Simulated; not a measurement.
Numerical settings for the astatine ion At3+, [Hg] 6p2. Calculated with a radial shooting solver on a logarithmic mesh with Libxc functionals: scalar-relativistic Kohn-Sham, PBE, spin-polarised, spherical densities, finite nucleus; open shells are filled with parallel spins first (spin-orbit coupling, left out, can overturn this in heavy ions); Fermi nuclear charge, rms radius 5.5391 fm. The defaults (mesh step 0.008 in ln r, mesh end at 40 bohr or more with all orbitals vanishing there, Anderson mixing 0.5 over 9 steps, residual threshold near 1e-9 with the energy settled to 1e-9 hartree or 1e-11 of itself, here a cap of 57 iterations) give E = -22857.882 hartree and 6p at -33.093 eV in 15 iterations. Run on one thread of a shared host, so times are rough (Arm Neoverse V1): 0.31 s of CPU time, 0.31 s wall, 15 iterations on 2259 mesh points. Changes against that run (0 stands for a change within the tolerance of the run):

setting,iterations,converged,E (mhartree),e(6p) (meV),CPU (s)
mesh step in ln r 0.005,15,yes,0,0,0.48
mesh step in ln r 0.12,4,no,diverged,-,0.02
mesh step in ln r 0.08,2,no,diverged,-,0.02
mesh end (bohr) 3,15,yes,+1.05e+03,+1.31e+04,0.28
mesh end (bohr) 400,15,yes,0,0,0.32
residual threshold 0.1,11,yes,0,+0.0033,0.25
residual threshold 0.001,11,yes,0,+0.0033,0.25
mixing 0.2,18,yes,0,0,0.36
"linear mixing, mixing 0.5",30,yes,0,0,0.51
"linear mixing, mixing 0.05",57,no,-61.7,-527,1.2
mixing history 20,21,yes,0,0,0.39
iteration cap 2,2,no,+5.05e+03,-1.71e+04,0.06

Settings that end as converged yet miss the energy by more than 1 mhartree: mesh end (bohr) 3 (+1.05 hartree). A mesh that ends early acts as a hard wall.
